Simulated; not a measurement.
A geometry optimisation was started from the structure below. SiHF, start shape: linear.

```xyz
3

Si     0.0000     0.0000     0.0883
H      0.0000     0.0000     1.5347
F      0.0000     0.0000    -1.6230
```
Charge 0, spin multiplicity 1.

### Question
Describe the outcome of relaxing it with frozen-core CCSD(T)/def2-TZVP, restricted as run.

### Answer
After 5 energy evaluations the energy has fallen by 6.35 kcal/mol and the intended bonds are there, in a shape that is linear. The end point (C∞v): saddle of order 2, 1214i, 1214i cm⁻¹. The lowest imaginary mode moves mainly H2. The symmetry of the start probably held the run here.
Pushed off the saddle, the structure relaxes by a further 72.1 kcal/mol and now the bonds are those of the previous point, in a shape that is bent, 97° (now against before: H–Si 1.53 against 1.66 Å; sorted bond angles differing by up to 83°). The end point (Cs): minimum.

Final geometry:
```xyz
3

Si     0.0000    -0.6266     0.0556
H      0.0000     0.4427     1.1485
F      0.0000     0.3802    -1.2041
```

The log notes that the restricted HF determinant, a minimum among restricted ones, is lowered by spin polarisation, as is common in HF with low-lying triplets, stretched bonds or diradicals. Bonds are judged by distance (1.2 times the sum of covalent radii, 1.32 for bridging hydrogen, 1.5 where pieces are held stiffly; atoms across a flat four-ring of two O, N, S or halogen bridges, and doubly bridged s-block atoms, are not joined).
